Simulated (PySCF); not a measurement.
Compound: C₄H₂F₃OP.
SMILES: `FC(F)(F)c1cocp1`

Method: TDDFT CAM-B3LYP/def2-SVPD, vertical, gas phase, core orbitals frozen in the response in PySCF. Isolated species at its GFN2-xTB geometry, gas phase. Torsions of this conformer, `[F:1][C:2]([F:3])([F:4])[c:5]1[cH:6][o:7][cH:8][p:9]1`: F1–C2–C5–C6 -59°.

Each state is given a Gaussian of 0.25 eV full width at half maximum, with ε(max) = 2.175×10⁸ f / Δν̃ (Δν̃ the width in cm⁻¹). The cross-section is σ = 3.8235×10⁻²¹ ε cm², given in Mb (10⁻¹⁸ cm²). The width is an assumption, not a result. The curve ends short of the highest state used, and states not computed would add to its high-energy end.

E (eV), σ (Mb) and a bar:
```
     5.18       0.07 
     5.22       0.24 
     5.25       0.57 
     5.29       1.56 #
     5.32       3.03 #
     5.36       6.49 ##
     5.39      10.47 ####
     5.43      17.51 #######
     5.46      23.45 #########
     5.50      30.59 ############
     5.54      34.62 #############
     5.57      34.64 #############
     5.61      30.69 ############
     5.64      25.68 ##########
     5.68      18.31 #######
     5.71      13.56 #####
     5.75       9.40 ####
     5.79       7.87 ###
     5.82       8.00 ###
     5.86       8.90 ###
     5.89       9.50 ####
     5.93       9.62 ####
     5.96       9.16 ###
     6.00       8.13 ###
     6.04       7.17 ###
     6.07       6.73 ###
     6.11       6.50 ##
     6.14       6.38 ##
     6.18       5.99 ##
     6.21       5.39 ##
     6.25       4.24 ##
     6.28       3.28 #
     6.32       2.16 #
     6.36       1.47 #
     6.39       1.40 #
     6.43       2.18 #
     6.46       3.84 #
     6.50       8.42 ###
     6.53      14.42 #####
     6.57      26.66 ##########
     6.61      43.22 ################
     6.64      56.77 ######################
     6.68      72.26 ###########################
     6.71      78.96 ##############################
```

Question: Locate the maxima and give the states behind the curve.

Answer: 223 nm (5.56 eV), ε about 9100, made up of S1 (100%); 210 nm (5.92 eV), ε about 2500, made up of S2 (95%) (ε in L mol⁻¹ cm⁻¹; maxima over ε = 5, shares over 10%). At its high-energy end, 6.71 eV, the curve is still rising (ε about 21000, from S5). The states used: S1 5.55 eV (f 0.085); S2 5.91 eV (f 0.022); S3 6.17 eV (f 0.014); S4 6.50 eV (f 0.0012); S5 6.73 eV (f 0.194); S6 7.05 eV (f 0.013); S7 7.19 eV (f 0.016); S8 7.31 eV (f 0.183).

Question: What would ε be at 5.56 eV, the highest of these maxima, with half the width (0.125 eV)?

Answer: About 18200 L mol⁻¹ cm⁻¹ against 9150, a factor of about 1.99; a lone state at its own centre would give exactly 2.

Question: On this curve, what absorbance would a 10⁻³ mol/L sample give at 193 nm over a 1 cm path?

Answer: 193 nm is 6.424 eV, where ε is about 520 L mol⁻¹ cm⁻¹, so A = ε c l ≈ 0.52 (Beer–Lambert, with the gas-phase spectrum and the assumed width).

Question: Coming from long wavelengths, where does ε first pass 100 L mol⁻¹ cm⁻¹?

Answer: At about 237 nm (5.24 eV), 0.32 eV below S1.

Time: 41 s wall. Hardware: an Arm Neoverse V2 with one thread, on a shared host.
